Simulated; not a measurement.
ClGe, charge +1, singlet, geometry from GFN2-xTB (a state made from the parent by changing its charge).

The program was given this input:
Input:
```yaml
crystal:
  periodic: [false, false, false]
  atoms:
    - {symbol: Cl, position_ang: [-0.00000000, -0.00000000, -1.31702698]}
    - {symbol: Ge, position_ang: [0.00000000, 0.00000000, 0.69967058]}
basis:
  gaussian:
    orbitals: def2-SVP
hamiltonian:
  xc: b3lyp
total_charge: 1
```

### Question
Predict the total energy from the program with B3LYP/def2-SVP.

### Answer
-2536.5856 Eh

### Question
What is the computed number of basis functions (B3LYP/def2-SVP)?

### Answer
50
